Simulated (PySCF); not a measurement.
# A single-point calculation

Ra2H4 (singlet). PySCF 2.14.0, RKS B3LYP, Ra CRENBL with ECP78, H def2-SVP; non-relativistic Hamiltonian with scalar-relativistic core potentials where named; density fitting; no spin-orbit coupling. Purpose: singlet excitations, Tamm-Dancoff B3LYP.

```python
mol = gto.M(atom='''
Ra    -0.00000     0.57835     2.10200
Ra     0.00000     0.57835    -2.10200
H      1.46930     0.64925     0.00000
H     -1.46930     0.64925    -0.00000
H     -0.00000    -1.57668     3.11552
H      0.00000    -1.57668    -3.11552''',
    basis={'Ra': 'CRENBL', 'H': 'def2-SVP'},
    ecp={'Ra': 'CRENBL'},
    charge=0, spin=0)
mf = dft.RKS(mol, xc='B3LYP')
mf.grids.atom_grid = (50, 194)
mf = mf.density_fit()  # fitting sets: Ra AutoAux, H def2-universal-JKFIT
mf.conv_tol = 1e-08; mf.max_cycle = 55
mf.kernel(dm0)  # dm0: converged density of the relaxed state
td = mf.TDA(); td.nstates = 8; td.kernel()
```

Run from Python with OMP_NUM_THREADS=2; the lines above give its settings. Where DIIS fails, smearing, a level shift and second-order steps follow.
It took 18 s on 2 threads of Arm Neoverse V1, on a shared host, from an already converged density.

Question: Where do the frontier levels lie, over both spins?

Answer: HOMO -4.77 eV, LUMO -1.49 eV. 

Question: What are the Mulliken charges and spins?

Answer: 
| atom | charge (e) | spin (e) |
| --- | --- | --- |
| Ra1 | 0.887 | 0.000 |
| Ra2 | 0.887 | 0.000 |
| H3 | -0.497 | 0.000 |
| H4 | -0.497 | 0.000 |
| H5 | -0.390 | 0.000 |
| H6 | -0.390 | 0.000 |

Question: Which singlet excitations follow (Tamm-Dancoff, 8 states)?

Answer: 
| state | eV | oscillator strength |
| --- | --- | --- |
| 1 | 2.82 | 0.0106 |
| 2 | 2.89 | 0.0564 |
| 3 | 2.96 | 0.0550 |
| 4 | 3.03 | 0.0002 |
| 5 | 3.36 | 0.1099 |
| 6 | 3.41 | 0.0894 |
| 7 | 3.51 | 0.0072 |
| 8 | 3.57 | 0.0000 |
Functionals without range separation put charge-transfer states too low; the basis has no diffuse functions.

The geometry was relaxed with TPSS (Ra CRENBL with ECP78, H def2-SVP).
